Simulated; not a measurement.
Q: The mean radii <r> (bohr) of the occupied orbitals of an atom or ion are listed with their occupations. All-electron calculation, scalar-relativistic Kohn-Sham, LDA (Slater exchange, Perdew-Wang correlation), spin-polarised, spherical densities, finite nucleus; Fermi nuclear charge, rms radius of each element as measured or else 0.836 A^(1/3) + 0.57 fm. Program: a radial shooting solver on a logarithmic mesh with Libxc functionals.

| orbital | occ. | <r> |
|---|---|---|
| 1s down | 1 | 0.01367 |
| 1s up | 1 | 0.01367 |
| 2s up | 1 | 0.05736 |
| 2s down | 1 | 0.05736 |
| 2p up | 3 | 0.05341 |
| 2p down | 3 | 0.05341 |
| 3s up | 1 | 0.1480 |
| 3s down | 1 | 0.1480 |
| 3p up | 3 | 0.1522 |
| 3p down | 3 | 0.1522 |
| 3d up | 5 | 0.1384 |
| 3d down | 5 | 0.1384 |
| 4s up | 1 | 0.3205 |
| 4s down | 1 | 0.3206 |
| 4p up | 3 | 0.3452 |
| 4p down | 3 | 0.3452 |
| 4d up | 5 | 0.3582 |
| 4d down | 5 | 0.3582 |
| 4f up | 7 | 0.3547 |
| 4f down | 7 | 0.3546 |
| 5s up | 1 | 0.6674 |
| 5s down | 1 | 0.6666 |
| 5p up | 3 | 0.7517 |
| 5p down | 3 | 0.7506 |
| 5d up | 5 | 0.8844 |
| 5d down | 5 | 0.8827 |
| 6s up | 1 | 1.463 |
| 6s down | 1 | 1.468 |
| 6p up | 3 | 1.781 |
| 6p down | 3 | 1.794 |
| 5f up | 3 | 1.411 |
| 6f up | 1 | 5.855 |

Name the element and its charge. Open shells, if any, are filled with parallel spins first.

A: Z = 92, uranium, charge +2: U2+ in [Rn] 5f3 6f1. The 1s radius gives Z: for a bare nucleus <r> = (2 gamma + 1)/(2Z) with gamma = sqrt(1 - (Z/c)^2), 0.01349 bohr for Z = 92, and screening makes it slightly larger (0.01367 here). The occupations add up to 90, and the charge is Z minus that.

Time and hardware: the calculation behind this needed 0.41 s (wall time) on one thread (processor not recorded).
